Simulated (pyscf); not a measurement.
Structures and frequencies: ωB97X-D3(BJ)/def2-SVP in PySCF.

For the elementary gas-phase step F–N•–F + F–SiH(F)–F → F–NH–F + F–Si•(F)–F (doublet surface; H–Si broken, H–N formed), what barrier and reaction energy does r²SCAN/def2-TZVP give, measured from the separated reactants?

ΔE‡ = 1.13 eV, ΔE = +1.11 eV. ωB97M-D3(BJ)/def2-TZVP gives 1.35 eV and +1.12 eV. Zero-point energy shifts the barrier by -0.04 eV. It is a hydrogen abstraction, with an imaginary mode of 1474i cm⁻¹. One saddle was located; it need not be the lowest between these sides. The angle at the transferred H is 162°.
